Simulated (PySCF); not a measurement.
Constitutional and geometric isomers with formula H8Si5. Gas-phase values, no solvent. One relaxed conformer stands for each flexible species; it need not be the lowest. Strings in code marks are SMILES.

The numbers are results of r2SCAN-D4/def2-TZVP in PySCF, not measurements. Excitations are Tamm–Dancoff values on a coarser integration grid. The basis has no diffuse functions, so Rydberg states are missing or too high.

```csv
species,LUMO (eV),S1–T1 gap (TDA) (eV),T1 excitation (TDA) (eV),S1 oscillator strength
`[SiH2]=[Si]1[SiH2][SiH2][SiH2]1`,-3.15,2.25,1.46,0.310
`[SiH3][SiH2][Si]1=[SiH][SiH2]1` (Si–Si–Si–Si torsion 94°),-2.67,1.67,1.88,0.087
`[SiH3][Si]1=[Si]([SiH3])[SiH2]1`,-2.80,1.69,1.78,0.001
```
